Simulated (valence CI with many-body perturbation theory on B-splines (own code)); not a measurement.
**Mt⁶⁷⁺: magnetic and hyperfine properties of the levels**

Computed by configuration interaction combined with many-body perturbation theory (CI+MBPT): six valence electrons over a frozen Dirac-Fock core [Kr], radial functions for each j: 7 s, 7 p, 8 d, 6 f, 4 g, 1 h, with the one-electron correlation potential Σ1 (screened to all orders), the two-electron term Σ2, the three-electron term Σ3, Breit, model QED; selected single and double excitations, second order for the rest, scaled by the run's own slope (own B-spline code, finite nucleus).

The last digits are not significant, and no measured levels were compared; by estimate large intervals hold to a few tenths of a per cent, small ones and those within an open d or f shell to about a per cent. Among the levels kept, up to 480 cm⁻¹ of a level comes from second order outside the variational space, and about a tenth of that is noise between levels of different J, which matters for small intervals. The list stops below the first excitations out of the core. Only levels of the ground parity were solved; by the run's estimate the other parity begins above the list, which can be wrong where configurations are misplaced.

A/g_I is the dipole constant over the nuclear g factor μ/I (μ in nuclear magnetons, uniformly magnetised nucleus), B/Q the quadrupole constant per barn. Both hold the static response of the core; the bare values leave it out. Large factors of s and p1/2 electrons are usually good to 5 to 10 %; those of open d and f shells near neutrality can be off by tens of per cent, and small factors of p3/2, d and f electrons come from cancelling terms and can be off by a factor of two or in sign, in half-filled shells by more. B is blank for J = 1/2, where it vanishes, and for nearly pure S terms. Energies count from the lowest level. Levels with J = 0 are left out.

Levels are named by their leading jj configuration (3d3/2^4 stands for four electrons in 3d with j = 3/2), which in mixed levels can hold well under half, so a name can repeat and another be missing. Letters in brackets count levels of one name in rising energy.

```csv
Level,E (cm⁻¹),g,A/g_I (MHz),A/g_I bare,B/Q (MHz/b),B/Q bare
(4d3/2^4 4d5/2^2) J=4,0,1.204,43800,46800,86200,82200
(4d3/2^4 4d5/2^2) J=2,43010,1.215,43200,46400,-58100,-55400
(4d3/2^3 4d5/2^3) J=3 [a],1052400,1.298,24200,28100,-9900,-10200
(4d3/2^3 4d5/2^3) J=4 [a],1054000,1.186,45100,47800,91500,88700
(4d3/2^3 4d5/2^3) J=1 [a],1079400,1.193,50000,53100,-28100,-26400
(4d3/2^3 4d5/2^3) J=5,1099100,1.127,58000,60100,54700,53100
(4d3/2^3 4d5/2^3) J=6,1102000,1.092,66500,68400,-109000,-106000
(4d3/2^3 4d5/2^3) J=2 [a],1136800,1.011,81300,82200,-60400,-57400
(4d3/2^3 4d5/2^3) J=3 [b],1146600,1.069,70800,72400,-4810,-5750
(4d3/2^3 4d5/2^3) J=1 [b],1222000,1.297,16800,20200,63900,61100
(4d3/2^3 4d5/2^3) J=4 [b],1224900,1.050,75200,76600,-98100,-95200
(4d3/2^3 4d5/2^3) J=3 [c],1229300,1.053,74500,76000,-106000,-101000
(4d3/2^3 4d5/2^3) J=2 [b],1232400,1.116,60600,62600,135000,130000
```

Run time: the run behind this needed 17 min (wall time) on one thread of Intel Xeon at 2.3 GHz. The host was shared with other jobs.
